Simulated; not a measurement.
The seaborgium ion Sg2+, configuration [Rn] 5f14 6d1 7s1 7p2 (not the ground configuration).

Method: Dirac Kohn-Sham, PBE, spin-unpolarised, spherical densities, point nucleus; open shells are shared between the two j in proportion to 2j + 1; computed with a radial shooting solver on a logarithmic mesh with Libxc functionals.

Energy parts (hartree):
| part | energy |
|---|---|
| total | -40826.7123 |
| kinetic | 55851.9428 |
| electron-nucleus | -110765.5735 |
| Hartree | 14716.3605 |
| exchange-correlation | -629.4420 |

Orbitals (lengths in bohr, moments of r in powers of bohr; r(max) is where P^2 peaks):
orbital	occ.	eigenvalue (hartree)	r(max)	<r>	<r^2>
1s1/2	2	-6099.145	0.006024	0.01081	0.0001687
2s1/2	2	-1207.636	0.03827	0.04451	0.002426
2p1/2	2	-1168.152	0.02593	0.03519	0.001610
2p3/2	4	-874.2882	0.03693	0.04757	0.002764
3s1/2	2	-318.7572	0.1094	0.1172	0.01591
3p1/2	2	-301.1290	0.1004	0.1092	0.01408
3p3/2	4	-230.9417	0.1218	0.1313	0.02008
3d3/2	4	-205.2861	0.09255	0.1122	0.01479
3d5/2	6	-192.5445	0.09794	0.1184	0.01634
4s1/2	2	-88.59043	0.2425	0.2521	0.07199
4p1/2	2	-80.39636	0.2376	0.2487	0.07066
4p3/2	4	-60.85136	0.2774	0.2898	0.09545
4d3/2	4	-48.58907	0.2636	0.2821	0.09165
4d5/2	6	-45.27200	0.2742	0.2934	0.09890
4f5/2	6	-29.12826	0.2262	0.2738	0.08679
4f7/2	8	-28.17651	0.2307	0.2791	0.09004
5s1/2	2	-22.18682	0.4877	0.5054	0.2860
5p1/2	2	-18.70814	0.4956	0.5179	0.3016
5p3/2	4	-13.38277	0.5727	0.6020	0.4069
5d3/2	4	-8.46008	0.5986	0.6472	0.4753
5d5/2	6	-7.68992	0.6215	0.6742	0.5158
5f5/2	6	-2.08959	0.6978	0.8484	0.8503
5f7/2	8	-1.95299	0.7123	0.8711	0.8978
6s1/2	2	-4.26682	0.9978	1.077	1.292
6p1/2	2	-3.14253	1.065	1.172	1.538
6p3/2	4	-2.18936	1.268	1.411	2.231
6d3/2	0.4	-0.97402	1.582	1.886	4.059
6d5/2	0.6	-0.89969	1.666	1.991	4.522
6f5/2	0	-0.22619	3.951	4.725	25.58
6f7/2	0	-0.22432	4.004	4.779	26.13
7s1/2	1	-0.93880	2.313	2.550	7.230
7p1/2	0.666667	-0.68630	2.667	2.957	9.747
7p3/2	1.33333	-0.55243	3.165	3.474	13.43
7d3/2	0	-0.29797	4.501	4.924	27.17
7d5/2	0	-0.28585	4.699	5.101	29.17

The highest occupied level is 7p3/2 at -15.033 eV. Summed over all electrons, <r^2> = 73.82 bohr^2, which gives a Langevin (diamagnetic) susceptibility term of -58.5 x 10^-6 cm^3/mol. The density falls to 0.001 e/bohr^3 at r = 4.74 bohr.

The run behind this took 0.37 s of wall time on one thread (processor not recorded).
